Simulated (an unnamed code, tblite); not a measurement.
Cost and result up the ladder for BeMe(SeMe) (C2H6BeSe) (10 atoms). The state is a singlet with charge 0. Geometry: r2SCAN-D4/def2-SVP.

Cartesian coordinates in Å:
```
Be 0.6738 -0.6715 -0.0502
C 0.9368 -1.3958 1.4376
H 0.0812 -2.0085 1.7750
H 1.1387 -0.6620 2.2392
H 1.8116 -2.0721 1.4132
Se 0.3660 0.2105 -1.8637
C -1.0565 1.4695 -1.2964
H -1.9592 0.9253 -0.9923
H -1.2848 2.0836 -2.1768
H -0.7077 2.1211 -0.4857
```

The unnamed code on 4 threads of AMD EPYC 7R43 on a shared host; xTB runs through tblite. Times are rough, summed over both states, and most runs start from the orbitals of an earlier one. PBE0-D4/def2-TZVP serves as the yardstick here, not as an exact answer. The other state is a triplet.

The xTB rows come from tblite.

xTB has no spin-polarisation term.

| level | functions | vertical triplet (eV) | difference from PBE0-D4/def2-TZVP (eV) |
| --- | --- | --- | --- |
| GFN2-xTB | 27 | 3.92 | -0.12 |
| r2SCAN-D4/def2-TZVP | 165 | 3.99 | -0.05 |
| PBE-D4/def2-TZVP | 165 | 3.92 | -0.11 |
| PBE0-D4/def2-TZVP (with forces) | 165 | 4.03 | 0.00 |
| GFN1-xTB | 33 | 4.15 | 0.12 |

(1) Estimate how long each takes.

Answers

(1) PBE-D4/def2-TZVP 5.6 s; PBE0-D4/def2-TZVP (with forces) 9.9 s; r2SCAN-D4/def2-TZVP 10 s. On shared hardware such times vary by a factor of up to 3.
